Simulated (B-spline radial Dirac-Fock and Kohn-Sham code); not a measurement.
## Form factor and incoherent scattering function of Bk¹⁰⁺

System: the Bk¹⁰⁺ ion in the configuration 1s2 2s2 2p6 3s2 3p6 3d10 4s2 4p6 4d10 4f14 5s2 5p6 5d10 5f5 6s2 6p2.

The computed values come from a radial finite-basis atomic code: relativistic Hartree-Fock (Dirac-Fock) wave functions, averaged over the configuration. f₀ is the Fourier transform of the spherical electron density, S the Waller-Hartree incoherent function, and s = sin θ/λ. The electron scattering factor follows from the Mott-Bethe formula f_e = 0.023934 Å⁻¹·(Z − f₀)/s².

```csv
s (Å⁻¹),f₀,S,f_e (Å)
0,87.000,0.000,–
0.05,86.487,0.505,100.644
0.1,84.997,1.915,28.728
0.15,82.663,3.961,15.251
0.2,79.678,6.326,10.364
0.25,76.262,8.749,7.942
0.3,72.625,11.078,6.482
0.35,68.947,13.264,5.481
0.4,65.361,15.318,4.733
0.45,61.954,17.274,4.142
0.5,58.772,19.162,3.660
0.6,53.129,22.801,2.917
0.7,48.370,26.262,2.375
0.8,44.339,29.520,1.969
0.9,40.879,32.576,1.658
1,37.863,35.438,1.415
1.1,35.188,38.092,1.223
1.2,32.774,40.515,1.067
1.4,28.523,44.656,0.836
1.6,24.880,48.045,0.674
1.8,21.805,50.973,0.555
2,19.306,53.623,0.465
2.5,15.244,59.466,0.313
3,13.023,64.297,0.223
3.5,11.331,68.041,0.167
4,9.735,70.860,0.131
5,7.100,74.801,0.086
6,5.573,77.521,0.061
```

f₀ starts at the number of electrons, 87, and has fallen to half at s ≈ 0.82 Å⁻¹. The sum of ⟨r²⟩ over the electrons is 28.05 bohr². For an ion f_e diverges as s goes to zero, because of the net charge.
